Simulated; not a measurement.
`C[S][Zn][Cl]` + CH₃SH → `C[S][Zn][S]C` + HCl at 700 K and 1 bar (ligand exchange at a Zn–Cl bond).

Gas-phase electronic energies from the program, PBE0-D4/def2-TZVP geometries. CCSD(T)/CBS adds triple-zeta CCSD(T) − MP2 to the extrapolated MP2 energy (def2 sets, frozen cores). This one scheme is used for every species. Scalar relativity is left out up to krypton. Each species was taken in one conformer, which may not be the lowest.

| species | CCSD(T)/CBS energy (Eh) | H − E (kJ/mol) | S (J/(mol·K)) |
| --- | --- | --- | --- |
| `C[S][Zn][Cl]` | -2675.87800 | 166.1 | 435.0 |
| CH₃SH | -438.22835 | 160.2 | 309.0 |
| `C[S][Zn][S]C` | -2653.70584 | 290.5 | 528.2 |
| HCl | -460.38127 | 38.4 | 211.8 |

H − E and S are ideal-gas, rigid-rotor, harmonic terms from PBE0-D4/def2-TZVP, for one conformer and one mirror image of each species. 1 Eh = 2625.50 kJ/mol, R = 8.31446 J/(mol·K).

By hand: ΔE, ΔH, ΔS and ΔG.

ΔE = (-2653.70584) + (-460.38127) − (-2675.87800) − (-438.22835) = 0.01924 Eh = 50.5 kJ/mol. Δ(H − E) = 290.5 + 38.4 − 166.1 − 160.2 = 2.6, so ΔH = 53.1 kJ/mol. ΔS = 528.2 + 211.8 − 435.0 − 309.0 = -4.0 J/(mol·K). ΔG = 53.1 − 700 × (-4.0)/1000 = 55.9 kJ/mol.

By hand: the equilibrium constant, and the temperature at which ΔG would vanish if ΔH and ΔS stayed fixed.

log₁₀ K = −ΔG/(RT ln 10) = -4.2. ΔH and −TΔS have one sign here, so there is no such temperature.

The number of gas molecules stays the same, so ΔS is small and ΔH decides. A doubt of 5 kJ/mol in ΔE shifts log₁₀ K by 0.4 here. Other conformers and mirror images would add mixing entropy, several J/(mol·K) or more a flexible species. Modes under 60 cm⁻¹, often nearly free rotors, make the harmonic entropy too high. These are equilibria of isolated gas molecules and say nothing of rates. Largest T1 diagnostic: 0.013 (customary marks: 0.02 for closed shells, 0.045 for open ones).

ΔS is within the doubt of such terms, so its sign, and with it that verdict, could turn.

Wall times of runs on species here (2 to 11 atoms): PBE0-D4/def2-TZVP relaxation (4 runs), 0.65 to 57 s each on 2 to 4 threads, plus one NVIDIA H100 GPU for one of the runs; PBE0-D4/def2-TZVP vibrational analysis (4 runs), 1.5 to 90 s each on 2 to 4 threads, plus one NVIDIA H100 GPU for one of the runs. They ran on AMD EPYC 7R13 or Intel Xeon 6975P-C (where recorded). Some hosts and some GPUs were shared, so the times are rough. The program was a development build.
